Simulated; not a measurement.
Results of a calculation; reference values are marked as such.
Species: Md3+. Configuration: [Hg] 5f12 6p5.75 6d0.25 (fractional occupations, a model configuration). Level of theory: scalar-relativistic Kohn-Sham, LDA (Slater exchange, Perdew-Wang correlation), spin-unpolarised, spherical densities, finite nucleus; Fermi nuclear charge, rms radius 5.89 fm (estimated from 0.836 A^(1/3) + 0.57 fm) (a radial shooting solver on a logarithmic mesh with Libxc functionals).

X-ray form factor f0, the Fourier transform of the density (f0(0) = 98):

sin(theta)/lambda (1/angstrom),f0 (electrons)
0.05,97.124
0.1,94.641
0.15,90.925
0.2,86.452
0.25,81.669
0.3,76.920
0.4,68.273
0.5,61.107
0.6,55.241
0.8,46.225
1,39.596
1.25,33.331
1.5,28.314
2,20.621

The calculation behind this took 0.18 s of wall time on one thread of AMD EPYC 7R43. The host was shared with other jobs, which can slow a run.
